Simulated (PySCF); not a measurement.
Lowest empty level (eV) of eight halogen compounds: PBE beside r2SCAN, computed with PySCF for isolated molecules in the bases named; differences from unrounded values. The eight are the first of their class met in an unordered collection, after screening for sound electronic states; none was chosen by its value. Each molecule has one DFT geometry for both levels.

| molecule | basis | r2SCAN |
|---|---|---|
| C4H5FO, SMILES CC1=C(F)CO1 | def2-TZVP | 0.03 |
| (Z)-1-chloropent-1-ene (C5H9Cl), SMILES C(=C/Cl)/CCC | def2-TZVP | -0.85 |
| C₄H₂ClF, SMILES C#C/C(Cl)=C\F | def2-TZVP | -2.03 |
| 2-bromopropane (C₃H₇Br), SMILES CC(C)Br | def2-TZVP | -0.82 |
| C₄H₂BrF, SMILES C#C/C(F)=C\Br | def2-TZVP | -2.22 |
| C3H2BrF, SMILES C=C=C(F)Br | def2-TZVP | -2.14 |
| (E)-2-bromo-1-fluoroprop-1-ene (C3H4BrF), SMILES C/C(Br)=C\F | def2-TZVP | -0.78 |
| C5H5F, SMILES C#C[C@H](F)C=C | def2-TZVP | -0.99 |

### Question
Estimate the PBE values and say how PBE differs from r2SCAN over the set. (Estimate from the structure and the level; the computed values follow.)

### Answer

```tsv
molecule	PBE	difference
C4H5FO, SMILES CC1=C(F)CO1	-0.21	-0.24
(Z)-1-chloropent-1-ene (C5H9Cl), SMILES C(=C/Cl)/CCC	-1.04	-0.19
C₄H₂ClF, SMILES C#C/C(Cl)=C\F	-2.16	-0.13
2-bromopropane (C₃H₇Br), SMILES CC(C)Br	-1.08	-0.25
C₄H₂BrF, SMILES C#C/C(F)=C\Br	-2.33	-0.11
C3H2BrF, SMILES C=C=C(F)Br	-2.30	-0.16
(E)-2-bromo-1-fluoroprop-1-ene (C3H4BrF), SMILES C/C(Br)=C\F	-1.03	-0.25
C5H5F, SMILES C#C[C@H](F)C=C	-1.22	-0.23
```
PBE lies below r2SCAN in 8 and above it in 0 of the eight; the mean signed difference is -0.20 and the largest -0.25 eV.
